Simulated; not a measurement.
Gas-phase electronic energies from the program, PBE0-D4/def2-TZVP geometries. CCSD(T)/CBS adds triple-zeta CCSD(T) − MP2 to the extrapolated MP2 energy (def2 sets, frozen cores). DFT in def2-TZVPP. Each species was taken in one conformer, which may not be the lowest.

Consider the substitution at a C–Al bond: `C[O][Al]([CH3])[Cl]` + `O[Si](F)(Cl)Cl` → `CO[Si](F)(Cl)Cl` + `C[O][AlH][Cl]`.

`C[O][Al]([CH3])[Cl]`:

Z-matrix (Å, degrees):
```
C
O 1 1.399
H 1 1.095 2 109.9
H 1 1.096 2 112.4 3 -120.6
H 1 1.095 2 109.9 3 118.7
Al 2 1.678 1 135.5 3 120.8
Cl 6 2.105 2 117.2 1 -0.1
C 6 1.930 2 121.3 1 179.9
H 8 1.093 6 110.8 2 121.9
H 8 1.094 6 110.8 2 -119.6
H 8 1.092 6 111.4 2 1.1
```

`O[Si](F)(Cl)Cl`:

```xyz
6

O    -1.174   -0.613    0.073
Si    0.176    0.254   -0.086
F     0.278    1.360    1.036
Cl    1.832   -0.902    0.085
Cl    0.109    1.172   -1.875
H    -1.222   -1.272    0.768
```

`CO[Si](F)(Cl)Cl`:

Cartesian coordinates in Å:
```
C 1.330 0.236 0.478
O 0.435 0.074 -0.610
Si -1.130 -0.265 -0.520
F -1.365 -1.708 0.081
Cl -1.889 -0.214 -2.383
Cl -2.103 1.031 0.699
H 2.288 0.556 0.069
H 1.466 -0.707 1.012
H 0.967 0.998 1.173
```

`C[O][AlH][Cl]`:

Z-matrix (Å, degrees):
```
C
O 1 1.400
H 1 1.094 2 109.9
H 1 1.096 2 112.3 3 120.6
H 1 1.094 2 109.8 3 -118.7
Al 2 1.672 1 136.5 3 -120.3
Cl 6 2.097 2 118.9 1 -0.0
H 6 1.563 2 119.8 1 180.0
```

```json
{"level": "PBE-QIDH", "ΔE (kJ/mol)": "103.7"}
{"level": "r2SCAN0", "ΔE (kJ/mol)": "104.8"}
{"level": "HF/def2-SVP", "ΔE (kJ/mol)": "73.6"}
{"level": "CCSD/def2-TZVPP", "ΔE (kJ/mol)": "98.2"}
```

Q: What does CCSD(T)/CBS give? (Estimate.)

A: the program gave: +102.3 kJ/mol. The listed levels differ from it by 1.4, 2.5, -28.7, -4.1 kJ/mol.

Largest T1 diagnostic among the species: 0.011.

At CCSD(T), def2-SVP lies −21.7 kJ/mol from the extrapolated value and def2-TZVPP −2.9 kJ/mol. Leaving LDA and LC-ωPBE aside and taking each functional with its dispersion term where it has one, the values, not all of them listed here, spread over 11.7 kJ/mol, from BLYP-D4 to r2SCANh-D4.

CCSD(T)/CBS has its own doubt, a few kJ/mol and more with outer-core shells, so smaller differences from it don't rank the levels.

Wall-clock times of runs on species here (6 to 11 atoms): BLYP-D4/def2-TZVPP single point (4 runs), 1.4 to 3.6 s each on 2 to 4 threads; PBE0-D4/def2-TZVPP single point (4 runs), 2.4 to 5.5 s each on 2 to 4 threads; LC-wPBE/def2-TZVPP single point, 4.5 s on 4 threads; r2SCANh-D4/def2-TZVPP single point (4 runs), 3.6 to 9 s each on 2 to 4 threads; CCSD(T)/def2-TZVPP single point (4 runs), 38 s to 4.2 min each on 2 to 4 threads; PBE0-D4/def2-TZVP vibrational analysis (4 runs), 91 s to 4.3 min each on 2 to 4 threads. The processor was Arm Neoverse N1 (where recorded). Some hosts were shared, so the times are rough. The program was a development build.
